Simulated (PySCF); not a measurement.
The PySCF input:
```python
from pyscf import gto, scf, mp

mol = gto.Mole()
mol.atom = '''
    B    -0.18185573   -0.50090013    0.05313566
    C     1.15514182    0.27594748   -0.66198135
    C     1.27981259   -0.18155208   -2.09572941
    H     2.04049321    0.00469719   -0.09338221
    H     1.00563589    1.35375638   -0.60399935
    H     0.42865686    0.13615344   -2.69054570
    H     1.36553717   -1.26370242   -2.15863874
    H     2.18236985    0.25625388   -2.53006721
    C    -1.56966173   -0.07850327   -0.63686931
    C    -1.89922682    1.42313200   -0.63132452
    H    -2.35988854   -0.59158711   -0.07494834
    H    -1.67123222   -0.43747898   -1.66477550
    H    -1.20685422    1.97137635   -1.26749861
    H    -1.83139132    1.82801820    0.37658533
    H    -2.90759459    1.60398627   -1.00522160
    C     0.09254780   -0.15523243    1.64598135
    C     1.03125987   -1.10651205    2.36567935
    H    -0.91589679   -0.25814472    2.05385197
    H     0.42308362    0.87318884    1.81898999
    H     2.04719751   -1.01675368    1.98506220
    H     0.70890391   -2.13767891    2.24088217
    H     1.06101737   -0.88126212    3.43349057
'''
mol.basis = '6-31g*'
mol.spin = 2
mol.verbose = 4
mol.build()

mf = scf.UHF(mol)
mf.kernel()

pt = mp.MP2(mf)
pt.kernel()
print('E(MP2) = %.10f' % pt.e_tot)
```

Give the number of basis functions at the level MP2/6-31G* in PySCF.

128

What is the computed total energy (MP2/6-31G*)?

-261.332101 Ha

Estimate the MP2 correlation energy that MP2/6-31G* returns for this input.

-0.8633 Eh

Give the SCF-reference Mulliken (on the basis functions themselves) charges in atom order at the level MP2/6-31G*.

B1 0.30, C2 -0.37, C3 -0.52, H4 0.21, H5 0.21, H6 0.19, H7 0.20, H8 0.19, C9 -0.51, C10 -0.49, H11 0.16, H12 0.15, H13 0.14, H14 0.15, H15 0.16, C16 -0.49, C17 -0.48, H18 0.18, H19 0.15, H20 0.15, H21 0.17, H22 0.16

Predict the nuclear repulsion energy from MP2/6-31G*.

297.9604 Eh

Estimate the SCF-reference <S^2> that MP2/6-31G* returns for this input.

2.012

These values belong to the state on which the SCF converged, which isn't shown to be the lowest.
